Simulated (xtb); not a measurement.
C$_{4}$H$_{11}$As, triplet, at the geometry of the source list (a higher spin typed on purpose: for a closed-shell molecule this is an excited state). Base run: GFN1-xTB (xtb).

xtb was given this input:
```
$ xtb mol.xyz --gfn 1 --chrg 0 --uhf 2 --json

# file mol.xyz
16

C     -0.08740000     1.16880000     0.76160000
C      0.00820000    -0.09490000    -0.08360000
C     -0.10500000    -1.32450000     0.81330000
C     -1.10940000    -0.10710000    -1.12230000
As     1.77300000    -0.19690000    -1.06620000
H     -1.03760000     1.20090000     1.29690000
H     -0.02260000     2.05890000     0.13380000
H      0.71770000     1.20280000     1.49660000
H     -0.02570000    -2.24060000     0.22260000
H     -1.05540000    -1.33510000     1.34390000
H      0.69840000    -1.32720000     1.55240000
H     -1.06060000    -1.01630000    -1.72710000
H     -1.01950000     0.75420000    -1.78950000
H     -2.08880000    -0.06700000    -0.64170000
H      1.81890000     1.27520000    -1.36110000
H      2.59580000     0.04890000     0.17040000
```

Each row names what was changed in the base input (with any setting that the change needs).

| change | ΔE vs base (eV) | SCF cycles | dipole (D) |
|---|---|---|---|
| base | 0.00 | 13 | 3.16 |
| charge = 2; multiplicity = 3 | 30.06 | 18 | - |
| charge = -1; multiplicity = 2 | -7.92 | 13 | - |
| charge = 0; multiplicity = 1 | -5.51 | 10 | 1.16 |
| charge = 1; multiplicity = 4 | 15.19 | 17 | - |
| charge = 0; multiplicity = 7 | 16.66 | 24 | 2.81 |
| charge = 1; multiplicity = 2 | 8.89 | 11 | - |
| charge = 0; multiplicity = 5 | 7.06 | 14 | 4.56 |

All states are at the same geometry, so the differences are vertical. In GFN-xTB differences between charges lack an empirical shift and aren't ionisation energies, and spin states lack spin polarisation.
